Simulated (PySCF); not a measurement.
Saddle point of CH8FNSi, closed shell (CH₇NSi ([CH3][SiH2][NH2]) + HF → CH₅FSi ([CH3][SiH2][F]) + NH₃; bonds formed: Si1–F7, N2–H6; bonds broken: Si1–N2, H6–F7), PBE0-D4/def2-TZVP structure:

```json
{"atom": "Si1", "x (Å)": "-0.6796", "y (Å)": "0.1628", "z (Å)": "0.0149"}
{"atom": "N2", "x (Å)": "-0.0198", "y (Å)": "-1.5458", "z (Å)": "0.3711"}
{"atom": "H3", "x (Å)": "-1.5703", "y (Å)": "-0.2194", "z (Å)": "-1.1441"}
{"atom": "H4", "x (Å)": "-1.6489", "y (Å)": "0.5789", "z (Å)": "1.0484"}
{"atom": "C5", "x (Å)": "0.5310", "y (Å)": "1.3462", "z (Å)": "-0.7524"}
{"atom": "H6", "x (Å)": "0.5517", "y (Å)": "-1.0375", "z (Å)": "1.2247"}
{"atom": "F7", "x (Å)": "0.6745", "y (Å)": "0.1527", "z (Å)": "1.7150"}
{"atom": "H8", "x (Å)": "-0.7244", "y (Å)": "-2.2137", "z (Å)": "0.6586"}
{"atom": "H9", "x (Å)": "0.5434", "y (Å)": "-1.9512", "z (Å)": "-0.3659"}
{"atom": "H10", "x (Å)": "1.0308", "y (Å)": "1.9454", "z (Å)": "0.0064"}
{"atom": "H11", "x (Å)": "1.2953", "y (Å)": "0.7917", "z (Å)": "-1.3066"}
{"atom": "H12", "x (Å)": "0.0162", "y (Å)": "1.9897", "z (Å)": "-1.4701"}
```

Energies are electronic, without zero-point energy. Barriers and step energies count from the start structure reached by relaxing down the imaginary mode; all methods use the PBE0-D4 structures, on which another method's saddle can fall below an end. Program: PySCF 2.14 with density fitting (its default auxiliary sets; JK sets also for MP2 and CCSD(T)). Basis: def2-TZVPP, with def2-QZVPP for the basis limit. Cores are frozen in the correlated methods. B3LYP uses VWN-RPA correlation. Extrapolation: Hartree–Fock as exp(−7.88 √X), correlation as X^−2.97.

```json
{"method": "SPW92", "barrier (kcal/mol)": "?", "step energy (kcal/mol)": "-7.50"}
{"method": "PBE-D4", "barrier (kcal/mol)": "14.57", "step energy (kcal/mol)": "-11.05"}
{"method": "r2SCAN-D4", "barrier (kcal/mol)": "15.56", "step energy (kcal/mol)": "-13.53"}
{"method": "PBE0-D4", "barrier (kcal/mol)": "?", "step energy (kcal/mol)": "-11.78"}
{"method": "B3LYP-D4", "barrier (kcal/mol)": "18.11", "step energy (kcal/mol)": "-13.82"}
{"method": "BHLYP-D4", "barrier (kcal/mol)": "?", "step energy (kcal/mol)": "-15.27"}
{"method": "wB97M-V", "barrier (kcal/mol)": "16.71", "step energy (kcal/mol)": "-14.30"}
{"method": "HF", "barrier (kcal/mol)": "26.78", "step energy (kcal/mol)": "-19.62"}
{"method": "MP2", "barrier (kcal/mol)": "18.72", "step energy (kcal/mol)": "-13.20"}
{"method": "CCSD", "barrier (kcal/mol)": "20.52", "step energy (kcal/mol)": "-14.83"}
{"method": "CCSD(T)", "barrier (kcal/mol)": "19.19", "step energy (kcal/mol)": "-14.00"}
```

Task: Fill in the withheld barriers. (Judge from chemistry; the value comes from the calculation.)

Result: Computed: BHLYP-D4 20.30; PBE0-D4 16.99; SPW92 10.08 kcal/mol. Each is the energy of the saddle less that of the start structure, by the same method.

For comparison, the barrier by CCSD(T) at an estimated basis limit (MP2 extrapolated from triple and quadruple zeta, plus CCSD(T) − MP2 in triple zeta) is 18.69 kcal/mol.

No T1 diagnostic of these runs exceeds 0.012.

Steps of this kind, hydrogen fluoride cutting a network bond, underlie vapour etching and the fluorination step of atomic layer etching.

Labels in which every atom is bracketed show which atoms are joined, not bond orders.

For scale, one of the runs: CCSD(T)/def2-TZVPP, 247 basis functions, launched by `OMP_NUM_THREADS=4 python run.py`. Time: 28 min of wall clock on 4 CPU threads of an Intel Xeon; the host was shared. Peak host memory: 5.3 GiB.
